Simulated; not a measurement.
`BC1(F)CC1`, 11 atoms. Charge 0, multiplicity 1. All runs use 4 threads of an Arm Neoverse V2 on a shared host. Correlated methods freeze the cores.

Problem. How many basis functions does each run have, and how long does it take? RKS ωB97M-V/def2-QZVPP energy; RKS PBE-D4/def2-TZVPP energy and forces; RKS PBE-QIDH (frozen core)/def2-TZVPP energy; RHF-CCSD(T)/def2-SVP energy; RKS ωB97M-V/def2-SVP energy; RKS PBE0-D4/def2-TZVP frequencies; RKS PBE0-D4/def2-TZVP relaxation (8 steps); direct RPA on PBE orbitals/def2-TZVPP energy; RKS PBE0-D4/def2-SVP energy; RHF-CCSD(T)/def2-TZVPP energy; RHF-MP2/def2-QZVPP energy; RKS BLYP-D4/def2-TZVPP energy. (Best estimate.)

Solution. The calculation gave: Other jobs shared the machine, so times are rough.

| level | job | functions | wall time | peak host memory (GiB) |
| --- | --- | --- | --- | --- |
| RKS PBE0-D4/def2-SVP | energy | 100 | 0.75 s | 0.47 |
| RKS BLYP-D4/def2-TZVPP | energy | 239 | 1.8 s | 0.27 |
| RKS PBE-D4/def2-TZVPP | energy and forces | 239 | 1.9 s | 0.27 |
| RKS ωB97M-V/def2-SVP | energy | 100 | 2.8 s | 0.47 |
| RHF-CCSD(T)/def2-SVP | energy | 100 | 3.6 s | 0.47 |
| RKS PBE-QIDH (frozen core)/def2-TZVPP | energy | 239 | 3.8 s | 0.61 |
| direct RPA on PBE orbitals/def2-TZVPP | energy | 239 | 4.3 s | 0.59 |
| RKS ωB97M-V/def2-QZVPP | energy | 465 | 14 s | 1.7 |
| RHF-MP2/def2-QZVPP | energy | 465 | 17 s | 3 |
| RKS PBE0-D4/def2-TZVP | relaxation (8 steps) | 191 | 20 s | 0.44 |
| RHF-CCSD(T)/def2-TZVPP | energy | 239 | 100 s | 4.9 |
| RKS PBE0-D4/def2-TZVP | frequencies | 191 | 110 s | 0.47 |
